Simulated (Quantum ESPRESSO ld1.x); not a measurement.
Ra+, configuration [Rn] 7s1. Calculated with ld1.x of Quantum ESPRESSO 7.5: Dirac Kohn-Sham, PBE, spin-unpolarised, spherical densities, point nucleus.

Spin-orbit splittings of the eigenvalues, e(l+1/2) - e(l-1/2), with zeta = 2 splitting/(2l+1) and mean radii in bohr:

| shell | occ. | splitting (eV) | zeta (eV) | <r> j=l-1/2 | <r> j=l+1/2 |
|---|---|---|---|---|---|
| 2p | 6 | 3077 | 2051 | 0.04921 | 0.05890 |
| 3p | 6 | 700.4 | 466.9 | 0.1480 | 0.1655 |
| 3d | 10 | 145.2 | 58.06 | 0.1431 | 0.1484 |
| 4p | 6 | 178.3 | 118.9 | 0.3429 | 0.3786 |
| 4d | 10 | 33.10 | 13.24 | 0.3779 | 0.3888 |
| 4f | 14 | 8.229 | 2.351 | 0.3850 | 0.3907 |
| 5p | 6 | 39.09 | 26.06 | 0.7682 | 0.8494 |
| 5d | 10 | 5.548 | 2.219 | 0.9791 | 1.010 |
| 6p | 6 | 5.674 | 3.782 | 1.910 | 2.159 |

Time and hardware: the calculation behind this needed 0.93 s on one thread (processor not recorded).
